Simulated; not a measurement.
Start from `CO[SiH3]` and change one atom or group to get `[SiH3][O][ZnH]`.

PBE0-D4/def2-TZVP geometries, multiplicity 1.

Scalar relativity is left out up to krypton.

| property | `CO[SiH3]` |
| --- | --- |
| size of the dipole moment (ωB97M-V/def2-TZVPP) / D | 1.12 |
| HOMO energy (PBE/def2-TZVPP) / eV | -6.66 |
| ideal-gas entropy at 298 K and 1 bar (rigid rotor, harmonic PBE0-D4/def2-TZVP) / J/(mol·K) | 298 |
| size of the dipole moment (PBE/def2-TZVPP) / D | 1.04 |
| HOMO energy (B3LYP/def2-TZVPP) / eV | -7.97 |
| zero-point energy (PBE0-D4/def2-TZVP) / kJ/mol | 176.1 |

Question: What does the change do to each property? (Estimate.)

Answer: Computed: 
| property | `[SiH3][O][ZnH]` | shift |
| --- | --- | --- |
| size of the dipole moment (ωB97M-V/def2-TZVPP) / D | 1.75 | 0.63 |
| HOMO energy (PBE/def2-TZVPP) / eV | -6.81 | -0.15 |
| ideal-gas entropy at 298 K and 1 bar (rigid rotor, harmonic PBE0-D4/def2-TZVP) / J/(mol·K) | 331 | 33 |
| size of the dipole moment (PBE/def2-TZVPP) / D | 1.68 | 0.64 |
| HOMO energy (B3LYP/def2-TZVPP) / eV | -8.00 | -0.03 |
| zero-point energy (PBE0-D4/def2-TZVP) / kJ/mol | 92.9 | -83.2 |

The zero-point energy changes by -83.2 kJ/mol with -6 modes. Dipoles are sizes alone; their direction can turn. Modes under 60 cm⁻¹, often nearly free rotors, make the harmonic entropy too high.

B3LYP here is the variant with VWN-RPA as its local correlation; programs differ in this.

Wall-clock times of runs on species here (7 to 9 atoms): PBE0-D4/def2-TZVPP single point (2 runs), 1.2 to 2.6 s each; B97M-V/def2-TZVPP single point (2 runs), 2.9 to 8.5 s each; wB97M-V/def2-TZVPP single point (2 runs), 3.9 to 10 s each; PBE0-D4/def2-TZVP relaxation (2 runs), 15 to 20 s each; PBE0-D4/def2-TZVP vibrational analysis (2 runs), 38 to 80 s each. They ran on 2 to 4 threads (processor not recorded). The program was a development build.
